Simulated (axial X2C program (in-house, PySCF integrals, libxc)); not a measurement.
**Which molecule has these constants?**

Computed with an in-house relativistic program for diatomic molecules, spin-free (one-electron X2C) or two-component (2c: spin–orbit coupling with atomic mean-field Coulomb and Gaunt terms, which also bring small scalar terms), in Dyall basis sets with cores contracted in-house; open shells are unrestricted.

A two-component PBE0 calculation in a Dyall 3-zeta basis gave Re = 1.502 Å, ωe = 1912.1 cm⁻¹, dipole magnitude 2.54 D, Ω = 4.

Task: Which molecule is it?
A. CoH
B. RhH
C. MtH
D. IrH

Result: A. The others have MtH 1.601 Å and 2364.2 cm⁻¹ (Ω = 4); RhH 1.553 Å and 2005.0 cm⁻¹ (Ω = 3); IrH 1.551 Å and 2312.7 cm⁻¹ (Ω = 3).

Each entry is the lowest single determinant of a limited PBE0 search at one distance. De goes to single-determinant-based atoms at the same level (for ions the charge split of lowest energy) and is withheld (n/a) where an atom does not fit its ground term or J level. Main or longest-lived isotopes. One determinant is a doubtful description, or other states lie close, for CoH, MtH, RhH, IrH; these need not be ground states, and all values refer to the states named. With several unpaired electrons the Ω given is that of one determinant, not necessarily of the lowest component. The functionals have no current term, which raises determinants with orbital currents.

Time and hardware: 4 timed runs behind this (inputs of 2 atoms) took 4.6 to 17 s of wall time each, on 1 to 2 threads of various Arm Neoverse and Intel Xeon processors. The hosts were shared with other jobs.
